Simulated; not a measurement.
Species: Si18H24 rod of 3 cages (charge 0, multiplicity 1).

Predict the HOMO–LUMO gap, dipole moment and HOMO from PBE0-D3(BJ)/def2-SVP // PBE-D3(BJ)/def2-SVP.


```yaml
HOMO–LUMO gap: 5.70 eV
dipole_moment: 0.011 e·Å
HOMO: -7.13 eV
```
